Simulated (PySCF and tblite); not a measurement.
The numbers below are computed, except where a source is named.
C6H14OSi, numbered as in [SiH3:1][C@@H:2]1[CH2:3][CH2:4][CH2:5][CH2:6][O:7][CH2:8]1.

Conformers came from 60 starts (ETKDG and KDG, MMFF94s, GFN2-xTB); geometries are GFN2-xTB. Weights use PBE0-D3(BJ)/def2-SVP (IEF-PCM, tetrahydrofuran) energies plus GFN2-xTB zero-point and thermal terms (modes under about 100 cm⁻¹ blended into free rotors). Symmetry numbers and mirror images are counted. Conformers within 3 kcal/mol (GFN2-xTB free energy) were kept, 8 at most. Codes: tblite and PySCF.

The 7-ring runs over atoms 2–3–4–5–6–7–8.

```csv
conformer,shape,symmetry,dipole D
1,"7-ring puckered (ring torsions -51, -18, 77, -86, 68, -70, 82°)",C1,2.16
2,"7-ring puckered (ring torsions 73, -53, 72, -96, 47, 35, -86°)",C1,1.67
3,"7-ring puckered (ring torsions 55, -70, 87, -39, -40, 88, -70°)",C1,1.93
4,"7-ring puckered (ring torsions -36, 84, -73, 60, -79, 89, -38°)",C1,1.86
5,"7-ring puckered (ring torsions -88, 69, -53, 78, -94, 36, 43°)",C1,1.23
6,"7-ring puckered (ring torsions 74, -85, 32, 50, -97, 71, -53°)",C1,1.63
7,"7-ring puckered (ring torsions 85, -71, 54, -76, 96, -45, -34°)",C1,2.34
8,"7-ring puckered (ring torsions -68, 83, -42, -38, 94, -80, 57°)",C1,2.55
```

Q: Which of these conformers is the most populated at 298.15 K, and with what share?

A: Conformer 2, about 37 %. The lead over the next is within the error of the method.

Q: Give the DFT energies and free energies relative to the lowest, and all weights.

A: 
```
conformer                                                            shape  E(DFT) kcal/mol  G(298.15 K) kcal/mol  weight %
        1  7-ring puckered (ring torsions -51, -18, 77, -86, 68, -70, 82°)             1.11                  1.51       2.9
        2   7-ring puckered (ring torsions 73, -53, 72, -96, 47, 35, -86°)             0.00                  0.00      37.3
        3  7-ring puckered (ring torsions 55, -70, 87, -39, -40, 88, -70°)             1.98                  1.92       1.5
        4  7-ring puckered (ring torsions -36, 84, -73, 60, -79, 89, -38°)             1.39                  1.53       2.8
        5   7-ring puckered (ring torsions -88, 69, -53, 78, -94, 36, 43°)             0.86                  1.11       5.7
        6   7-ring puckered (ring torsions 74, -85, 32, 50, -97, 71, -53°)             0.24                  0.19      26.9
        7  7-ring puckered (ring torsions 85, -71, 54, -76, 96, -45, -34°)             1.22                  1.39       3.6
        8  7-ring puckered (ring torsions -68, 83, -42, -38, 94, -80, 57°)             0.17                  0.39      19.3
```

Q: How does its share change from 200 K to 400 K?

A: From 45 % to 32 %; the mixing entropy goes from 2.64 to 3.47 cal/(mol K).

The run behind this (22 atoms in its input) needed 8.1 min on one thread of Arm Neoverse V2. The host was shared with other jobs.
